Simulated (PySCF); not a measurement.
Gas-phase equilibrium of 1 mol SF6, 0.14 mol O2 at 2000 K and 1.00 bar, among 22 species (S2O, SO2, SF6, O2, F2, O, S2, SF, SOF2, S6, F, FO, O3, SO, S8, SF2, S, SF3, F2O, SF4, SF5, SO3). Only gases are allowed; each row takes one source of thermochemistry for all species, and Cantera finds the minimum.

Method: PySCF energies plus ideal-gas RRHO corrections (1 bar). S°(298 K) at PBE0/def2-TZVP differs from the NASA 1993 table for SF3 (+10 J/mol/K), SF4 (-5 J/mol/K); whether the harmonic model or the table's entry is off was not settled. † marks an energy on the PBE0/def2-TZVP geometry and frequencies. CCSD(T) freezes the core. Open shells (unrestricted) among the columns below: O (multiplicity 3, electronic degeneracy 9), SF (multiplicity 2, electronic degeneracy 4), F (multiplicity 2, electronic degeneracy 6), SO (multiplicity 3), S (multiplicity 3, electronic degeneracy 9), SF3 (multiplicity 2); the rest are closed-shell singlets. Spin-orbit splitting is ignored; it lowers the true energy and changes the entropy of O, SF, F, S. CCSD(T) isn't extrapolated to the basis-set limit. The harmonic model lacks anharmonicity and excited electronic states, which grow with temperature; levels with a mode under 35 cm⁻¹ are left out.

Molecules larger than those listed are left out. Table species left out: FO2, FS2F (FSSF), SO2F2, S2F2 (SSF2).

With BLYP/def2-TZVP† thermochemistry: F 0.71, SF4 0.17, S 1.0e-9, SF2 0.0041, SOF2 0.076, O 3.3e-6, SF3 0.024, F2 0.017, SF 8.1e-6, SF6 6.9e-5, SO 6.7e-7.

How far does the composition move with the other sources (CCSD(T)/def2-SVP†, HF/def2-TZVP†, r2SCAN/def2-TZVP†, ωB97M-V/def2-TZVP†, ωB97X-V/def2-TZVP†)?


```
thermochemistry      x F    x SF4      x S    x SF2  x SOF2      x O    x SF3     x F2     x SF   x SF6    x SO
------------------  ----  -------  -------  -------  ------  -------  -------  -------  -------  ------  ------
BLYP/def2-TZVP†     0.71     0.17   1.0e-9   0.0041   0.076   3.3e-6    0.024    0.017   8.1e-6  6.9e-5  6.7e-7
CCSD(T)/def2-SVP†   0.81  0.00068  0.00083     0.12   0.043  0.00013  0.00086  0.00014    0.016  8.5e-8  0.0060
HF/def2-TZVP†       0.83   <1e-12     0.13   3.5e-6  1.1e-7    0.037  1.2e-10  2.1e-11  0.00096  <1e-12  0.0022
r2SCAN/def2-TZVP†   0.71     0.19  7.4e-10  0.00085   0.079   5.0e-6   0.0068   0.0017   2.1e-6  0.0099  4.9e-7
ωB97M-V/def2-TZVP†  0.72     0.19   1.8e-9   0.0046   0.078   4.4e-6   0.0033   0.0013   6.7e-6  0.0045  2.7e-7
ωB97X-V/def2-TZVP†  0.72     0.18   3.6e-9   0.0059   0.078   3.5e-6   0.0053   0.0014   1.3e-5  0.0058  5.0e-7
```
The most sensitive of these is SF4: it spans a factor of 10^11.3 over these rows; at this temperature one factor of ten is RT ln 10 = 38 kJ/mol.
